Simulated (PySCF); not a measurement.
## `O([C@H]([Si@H](C#C)P)C)C`, C5H11OPSi

Molfile (atoms numbered from 1):
```
C5H11OPSi
     RDKit          3D

 19 18  0  0  0  0  0  0  0  0999 V2000
    3.2397    1.3769   -1.6068 C   0  0  0  0  0  0  0  0  0  0  0  0
    2.5065    0.8125   -0.8385 C   0  0  0  0  0  0  0  0  0  0  0  0
    1.3870   -0.1126    0.3140 Si  0  0  2  0  0  4  0  0  0  0  0  0
    1.1120   -2.2427   -0.2910 P   0  0  0  0  0  0  0  0  0  0  0  0
   -0.4409    0.4420    0.0496 C   0  0  2  0  0  0  0  0  0  0  0  0
   -0.9832    1.3488    1.1469 C   0  0  0  0  0  0  0  0  0  0  0  0
   -1.1103   -0.8146   -0.0074 O   0  0  0  0  0  0  0  0  0  0  0  0
   -2.3837   -0.8050   -0.5931 C   0  0  0  0  0  0  0  0  0  0  0  0
    3.8796    1.8787   -2.2750 H   0  0  0  0  0  0  0  0  0  0  0  0
    1.8446    0.2152    1.6766 H   0  0  0  0  0  0  0  0  0  0  0  0
    0.5922   -2.6479    0.9253 H   0  0  0  0  0  0  0  0  0  0  0  0
    2.3931   -2.6641    0.0541 H   0  0  0  0  0  0  0  0  0  0  0  0
   -0.5548    0.9513   -0.9193 H   0  0  0  0  0  0  0  0  0  0  0  0
   -0.9357    0.8419    2.1083 H   0  0  0  0  0  0  0  0  0  0  0  0
   -2.0171    1.6351    0.9577 H   0  0  0  0  0  0  0  0  0  0  0  0
   -0.3816    2.2528    1.1968 H   0  0  0  0  0  0  0  0  0  0  0  0
   -3.1093   -0.2654    0.0258 H   0  0  0  0  0  0  0  0  0  0  0  0
   -2.3555   -0.3481   -1.5899 H   0  0  0  0  0  0  0  0  0  0  0  0
   -2.6924   -1.8455   -0.6824 H   0  0  0  0  0  0  0  0  0  0  0  0
  1  2  3  0
  2  3  1  0
  3  4  1  0
  3  5  1  0
  5  6  1  0
  5  7  1  0
  7  8  1  0
  1  9  1  0
  3 10  1  1
  4 11  1  0
  4 12  1  0
  5 13  1  6
  6 14  1  0
  6 15  1  0
  6 16  1  0
  8 17  1  0
  8 18  1  0
  8 19  1  0
M  END
```

Theory: PySCF 2.14.0, TDDFT B3LYP/def2-SVPD circular dichroism and optical rotation, one conformer, gas phase. Geometry: GFN2-xTB.

The molecule is flexible and this is one conformer; a measurement averages over conformers.

(1) Draw the ECD and absorption spectra from the lowest 8 states, each a Gaussian of half-width 0.3 eV at 1/e height.

Answers

(1) 
```tsv
E (eV)	λ (nm)	Δε (L mol⁻¹ cm⁻¹)	ε (L mol⁻¹ cm⁻¹)
5.02	247	-0.02	250
5.12	242	-0.07	682
5.22	237	-0.21	1490
5.32	233	-0.54	2630
5.42	229	-1.18	3750
5.52	225	-2.07	4360
5.62	221	-2.87	4210
5.72	217	-3.08	3480
5.82	213	-2.56	2600
5.92	209	-1.95	1920
6.02	206	-2.39	1680
6.12	203	-4.59	1990
6.22	199	-8.19	2850
6.32	196	-11.83	3980
```
Δε uses R in velocity form, ε uses f in length form. Only the states computed contribute, so the short-wavelength end is incomplete.

Cost: the PySCF run behind this (19 atoms in its input) needed 2.1 min of wall time on one thread of Arm Neoverse V1, with a peak memory of 1.1 GiB. The host was shared with other jobs.
